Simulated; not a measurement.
Reaction (substitution at a C–O bond): `BO[CH2][GeH3]` + H₂S → `S[CH2][GeH3]` + `BO`

Isolated molecules relaxed with PBE0-D4/def2-TZVP; ΔE leaves out vibrations. CCSD(T)/CBS is the MP2 limit (def2-TZVPP, def2-QZVPP) plus CCSD(T) − MP2 in def2-TZVPP, frozen cores. This one scheme is used for every species. DFT in def2-TZVPP. B3LYP here is the variant with VWN-RPA as its local correlation; programs differ in this. For Ge outer-core shells are correlated without core-valence functions, which leaves a few kJ/mol of doubt a bond. Scalar relativity is left out up to krypton. One conformer a species, not always the lowest.

(1) Is it downhill or uphill in electronic energy at CCSD(T)/CBS, and by how much? (Best estimate.)

(2) What do these levels give: B3LYP-D4, ωB97X-V, B2PLYP, PBE0, B3LYP, MP2/def2-TZVPP, CCSD/def2-TZVPP, CCSD(T)/def2-TZVPP, HF/def2-QZVPP, SCS-MP2/def2-QZVPP, HF/CBS(def2), MP2/CBS(def2)? (Best estimate.)

Largest T1 diagnostic among the species: 0.014.

Answers

(1) The calculation gave: Downhill: ΔE = -0.49 eV.

(2) The calculation gave: B3LYP-D4 -0.41, ωB97X-V -0.43, B2PLYP -0.44, PBE0 -0.48, B3LYP -0.39, MP2/def2-TZVPP -0.54, CCSD/def2-TZVPP -0.44, CCSD(T)/def2-TZVPP -0.45, HF/def2-QZVPP -0.40, SCS-MP2/def2-QZVPP -0.51, HF/CBS(def2) -0.40, MP2/CBS(def2) -0.58 eV.

In def2-TZVPP, CCSD(T) changes the Hartree–Fock value by −0.04 eV (the triples alone add −0.01 eV) and MP2 changes it by −0.13 eV.

Wall-clock times of runs on species here (3 to 11 atoms): PBE0-D4/def2-TZVPP single point (4 runs), 0.25 to 4.4 s each; CCSD(T)/def2-TZVPP single point (4 runs), 0.3 s to 2.9 min each. They ran on 2 to 4 threads of Arm Neoverse V1 (where recorded). Some hosts were shared, and the program was a development build.
